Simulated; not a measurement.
Species: Co III. Configuration: [Ne] 3s2 3p5 3d7 4p1 (not the ground configuration). Calculated with a radial shooting solver on a logarithmic mesh with Libxc functionals: non-relativistic Kohn-Sham, SOGGA, spin-polarised, spherical densities, point nucleus; open shells are filled with parallel spins first.

Normalised radial functions P(r) = r R(r), r in bohr:

| r | 3s down | 3p down |
|---|---|---|
| 0.002136 | 0.0643 | 0.0010 |
| 0.002781 | 0.0823 | 0.0016 |
| 0.00365 | 0.1055 | 0.0028 |
| 0.004791 | 0.1341 | 0.0047 |
| 0.006239 | 0.1677 | 0.0078 |
| 0.008189 | 0.2082 | 0.0132 |
| 0.01075 | 0.2538 | 0.0219 |
| 0.014 | 0.3002 | 0.0356 |
| 0.01837 | 0.3446 | 0.0578 |
| 0.02411 | 0.3759 | 0.0922 |
| 0.0314 | 0.3798 | 0.1418 |
| 0.04121 | 0.3378 | 0.2143 |
| 0.0541 | 0.2292 | 0.3106 |
| 0.07044 | 0.0488 | 0.4226 |
| 0.09246 | -0.2037 | 0.5393 |
| 0.1214 | -0.4722 | 0.6193 |
| 0.158 | -0.6519 | 0.6061 |
| 0.2074 | -0.6276 | 0.4364 |
| 0.2723 | -0.3031 | 0.0779 |
| 0.3545 | 0.2566 | -0.4029 |
| 0.4653 | 0.8725 | -0.8882 |
| 0.6059 | 1.2318 | -1.1679 |
| 0.7953 | 1.1945 | -1.1456 |
| 1.044 | 0.8419 | -0.8631 |
| 1.359 | 0.4415 | -0.5078 |
| 1.784 | 0.1593 | -0.2186 |
| 2.342 | 0.0374 | -0.0657 |
| 3.05 | 0.0054 | -0.0132 |
| 4.003 | 0.0004 | -0.0014 |
| 5.254 | 0.0000 | -0.0001 |
| 6.841 | 0.0000 | 0.0000 |
| 8.98 | 0.0000 | 0.0000 |

3s down: eigenvalue -124.99 eV, 2 radial nodes at r = 0.0746, 0.317 bohr, <r> = 0.780 bohr, 90 % of the charge inside 1.17 bohr. 3p down: eigenvalue -90.192 eV, 1 radial node at r = 0.285 bohr, <r> = 0.812 bohr, 90 % of the charge inside 1.25 bohr.

Timing: the run behind this took 0.13 s (wall time) on one thread (processor not recorded).
